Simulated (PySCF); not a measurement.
C4H6OSe, SMILES C1(=O)[C@@H]([SeH])CC1. Atoms are numbered in the order given.

```xyz
12

O     -0.6098     2.3581     0.0377
C     -0.9523     1.2115     0.0073
C     -2.0973     0.4108     0.6406
C     -1.6695    -0.8052    -0.2317
C     -0.4255    -0.0215    -0.7400
Se     1.2645    -0.6676     0.0615
H     -1.9623     0.2741     1.7252
H     -3.0994     0.8307     0.4633
H     -2.3762    -1.0332    -1.0420
H     -1.4557    -1.7313     0.3191
H     -0.3002     0.0876    -1.8268
H      1.9477     0.6329    -0.0889
```

The structure is a stationary point at B3LYP-D3(BJ)/def2-SVP. The structure was generated by enumeration; whether it is a known compound was not checked. Other conformers were not sampled.

The numbers are results of ωB97X/def2-TZVP run with PySCF, not measurements.

Atomic charges (e):

```csv
atom,Mulliken,meta-Löwdin,IAO
O1,-0.29,-0.39,-0.40
C2,0.12,0.40,0.42
C3,-0.18,-0.27,-0.33
C4,-0.29,-0.20,-0.26
C5,-0.05,-0.22,-0.28
Se6,-0.11,-0.01,0.02
H7,0.14,0.14,0.17
H8,0.14,0.13,0.16
H9,0.12,0.12,0.15
H10,0.13,0.11,0.14
H11,0.15,0.13,0.16
H12,0.12,0.06,0.05
```

Computed Mayer and Wiberg (Löwdin basis) orders of the bonds:
| bond | Mayer | Wiberg |
|---|---|---|
| O1–C2 | 2.11 | 2.76 |
| C2–C3 | 0.94 | 1.13 |
| C3–C4 | 0.99 | 1.16 |
| C2–C5 | 0.86 | 1.11 |
| C4–C5 | 0.96 | 1.15 |
| C5–Se6 | 0.98 | 1.34 |
| C3–H7 | 0.94 | 0.85 |
| C3–H8 | 0.96 | 0.86 |
| C4–H9 | 0.97 | 0.87 |
| C4–H10 | 0.99 | 0.87 |
| C5–H11 | 0.94 | 0.84 |
| Se6–H12 | 0.97 | 1.02 |
